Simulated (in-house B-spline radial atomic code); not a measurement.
Spin-orbit splittings of orbital energies (j = l + 1/2 less j = l - 1/2) and ratios of mean radii (lower j over upper j) along the 81-electron series, configuration [Xe] 4f14 5d10 5f1 6s2. Computed with an all-electron radial atomic-structure program (B-spline basis): Dirac-Hartree-Fock, average of the configuration, finite nuclei.

For ions that NIST doesn't list, the configuration is carried over from the isoelectronic series.

```tsv
ion	Z	splitting of 5f (eV)	radius ratio of 5f	splitting of 4f (eV)	radius ratio of 4f	splitting of 4d (eV)	radius ratio of 4d
Cm15+	96	1.9931	0.98831	14.669	0.9843	55.008	0.96832
Bk16+	97	?	?	?	?	?	?
Cf17+	98	2.5778	0.98809	16.654	0.98381	61.479	0.96722
Es18+	99	?	?	?	?	?	?
Fm19+	100	3.2367	0.98785	18.831	0.98328	68.527	0.96609
Md20+	101	3.5956	0.98772	19.994	0.98301	72.279	0.96551
No21+	102	?	?	?	?	?	?
Lr22+	103	4.3753	0.98744	22.479	0.98245	80.26	0.96433
Rf23+	104	4.7975	0.9873	23.803	0.98216	84.499	0.96373
Db24+	105	5.2422	0.98715	25.184	0.98186	88.909	0.96312
Sg25+	106	5.7102	0.98699	26.623	0.98156	93.495	0.9625
Bh26+	107	6.202	0.98683	28.121	0.98126	98.263	0.96187
Hs27+	108	6.7185	0.98666	29.68	0.98095	103.22	0.96124
Mt28+	109	7.2604	0.98648	31.302	0.98063	108.36	0.96059
Ds29+	110	7.8284	0.98631	32.989	0.98031	113.7	0.95994
Rg30+	111	8.4232	0.98612	34.741	0.97998	119.25	0.95928
Cn31+	112	9.0455	0.98594	36.56	0.97965	124.99	0.95861
Fl33+	114	10.376	0.98555	40.408	0.97897	137.13	0.95725
Mc34+	115	11.085	0.98535	42.439	0.97863	143.53	0.95655
Lv35+	116	11.825	0.98514	44.544	0.97828	150.16	0.95585
Ts36+	117	12.596	0.98493	46.725	0.97793	157.02	0.95514
Og37+	118	13.4	0.98472	48.983	0.97757	164.13	0.95442
```

(1) Fill in the row of Bk16+.

(2) Fill in the row of Es18+.

(3) Fill in the row of No21+.

(4) With what power of Z does the column «splitting of 5f (eV)» change over this range?

Results:

(1) splitting of 5f (eV): 2.2765; radius ratio of 5f: 0.9882; splitting of 4f (eV): 15.638; radius ratio of 4f: 0.98406; splitting of 4d (eV): 58.173; radius ratio of 4d: 0.96777.

(2) splitting of 5f (eV): 2.8977; radius ratio of 5f: 0.98797; splitting of 4f (eV): 17.718; radius ratio of 4f: 0.98355; splitting of 4d (eV): 64.928; radius ratio of 4d: 0.96666.

(3) splitting of 5f (eV): 3.9748; radius ratio of 5f: 0.98758; splitting of 4f (eV): 21.21; radius ratio of 4f: 0.98273; splitting of 4d (eV): 76.188; radius ratio of 4d: 0.96493.

(4) A fit of the logarithm of its size against log Z from Z = 96 to 118 has slope 9.05. An unscreened hydrogenic electron would give 4 at low Z; screening makes the apparent power larger near the neutral end, and relativity raises it again at high Z.

Time and hardware: 22 timed runs behind this took 0.86 to 3.8 s of wall time each (median 1.4 s), on one thread (processor not recorded).
